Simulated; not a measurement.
Reactions of `CCCC(C)CC`.

Gas-phase electronic energies from the program, PBE0-D4/def2-TZVP geometries. CCSD(T)/CBS adds triple-zeta CCSD(T) − MP2 to the extrapolated MP2 energy (def2 sets, frozen cores). This one scheme is used for every species. DFT in def2-TZVPP. Each species was taken in one conformer, which may not be the lowest.

```tsv
reaction	r2SCAN-D4 (kJ/mol)	MP2/CBS(def2) (kJ/mol)	CCSD(T)/CBS(def2) (kJ/mol)
`CCCC(C)CC` + `O=COCO` → `COCOC=O` + `CCCC(C)C`	50	59	55
`CCCC(C)CC` + H₂O → `CCC(C)O` + `CCC`	22	43	36
`CCCC(C)CC` + H₂O → `CCC(C)CO` + `CC`	36	54	48
`CCCC(C)CC` + `NB(F)S` → `CSB(N)F` + `CCCC(C)C`	7	9	10
```

Largest T1 diagnostic: 0.015, for `O=COCO`.

Wall times of runs on species here: PBE0-D4/def2-TZVP vibrational analysis (6 runs), 0.8 s to 4.2 min each. They ran on 2 to 4 threads of Intel Xeon 6975P-C or Intel Xeon Platinum 8259CL (where recorded). Some shared hosts; development build.
